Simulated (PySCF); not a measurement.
Below is a simulated gas-phase Si 1s photoelectron spectrum of `CN[SiH2][SiH2]O[SiH3]`.

Every computed line was given a Gaussian of 0.6 eV full width at half maximum and an area set by the number of equivalent atoms; the highest printed point is 100. Computed with delta-SCF UKS SCAN, pcX-2 on the ionised atom, pcseg-1 elsewhere, spin-free X2C (PySCF 2.14.0).

(binding energy (eV), intensity): (1845.5, 0), (1845.6, 1), (1845.7, 3), (1845.8, 7), (1845.9, 15), (1846.0, 27), (1846.1, 41), (1846.2, 55), (1846.3, 66), (1846.4, 71), (1846.5, 73), (1846.6, 76), (1846.7, 82), (1846.8, 91), (1846.9, 98), (1847.0, 100), (1847.1, 94), (1847.2, 82), (1847.3, 63), (1847.4, 44), (1847.5, 27), (1847.6, 14), (1847.7, 7), (1847.8, 3), (1847.9, 1), (1848.0, 0)

Task: How many maxima does the curve show, and how many computed lines lie under it?

Result: The curve has 1 maximum (at 1847.0 eV). Under it lie 3 lines from 3 inequivalent silicon sites. At this width some lines have no maximum of their own.

Task: Decompose the envelope and assign each component. Numbering: `[CH3:1][NH:2][SiH2:3][SiH2:4][O:5][SiH3:6]`.

Result: 
```
position (eV)  relative area   line  atoms           environment
      1846.32              1  Si 1s    Si3          SiH2 silicon
      1846.84              1  Si 1s    Si4  oxygen-bound silicon
      1847.16              1  Si 1s    Si6  oxygen-bound silicon
```

Lowest listed Si 1s: Si3, bonded to N, 2 H and Si. Highest, 0.84 eV above it: Si6, bonded to O and 3 H. Summing the Pauling electronegativity differences to the bonded atoms, each weighted by its formal bond order, gives +1.74 for the lowest site and +2.44 for the highest; no listed site has a larger sum than the highest.

No satellites, vibrations or lifetime broadening are included. One conformer (not necessarily the lowest) at the PBE0-D3(BJ)/def2-SVP geometry, without solvent, vibrations or thermal averaging.

Hardware: an Arm Neoverse V1 with one thread, no GPU, on a shared host. Cost: 2.6 min wall.

Conformer computed: `[CH3:1][NH:2][SiH2:3][SiH2:4][O:5][SiH3:6]`: C1–N2–Si3–Si4 152°, N2–Si3–Si4–O5 -44°, Si3–Si4–O5–Si6 14°.
